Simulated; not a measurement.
All-electron atom: the magnesium ion Mg5+ in [He] 2s2 2p3.

Method: Dirac Kohn-Sham, PBEsol, spin-unpolarised, spherical densities, finite nucleus; open shells fill j = l - 1/2 first; Fermi nuclear charge, rms radius 3.057 fm; computed with a radial shooting solver on a logarithmic mesh with Libxc functionals.

Energy parts (hartree):
total: -186.55190
kinetic: 186.97487
electron-nucleus: -415.92078
Hartree: 54.80040
exchange-correlation: -12.40639

Orbitals (lengths in bohr, moments of r in powers of bohr; r(90%) holds 90 % of the orbital's charge):
orbital  occ.  eigenvalue (hartree)  r(90%)   <1/r>    <r^2>  small-component weight
1s1/2       2             -51.53540   0.233   11.63  0.02295                1.79e-03
2s1/2       2              -7.14473   0.976   2.332   0.4661                2.86e-04
2p1/2       2              -6.03918   0.946   2.250   0.4072                2.70e-04
2p3/2       1              -6.02460   0.948   2.242   0.4091                2.69e-04
3s1/2       0              -2.28897    2.50  0.8317    3.331                8.08e-05

The highest occupied level is 2p3/2 at -163.94 eV. Summed over all electrons, <r^2> = 2.202 bohr^2, which gives a Langevin (diamagnetic) susceptibility term of -1.74 x 10^-6 cm^3/mol. The density falls to 0.001 e/bohr^3 at r = 1.77 bohr. For comparison, the ionisation energy in NIST's Atomic Spectra Database is 186.8 eV (semi-empirical). In exact Kohn-Sham theory the highest level is minus the ionisation energy, but local and semilocal functionals leave it too shallow, through self-interaction and a potential that decays too fast; potentials with the right tail come closer.

Beside tabulated values, note that spin-unpolarised runs miss the spin-polarisation part of the exchange energy of open shells.

Cost: the run behind this took 0.06 s of wall time on one thread (processor not recorded).
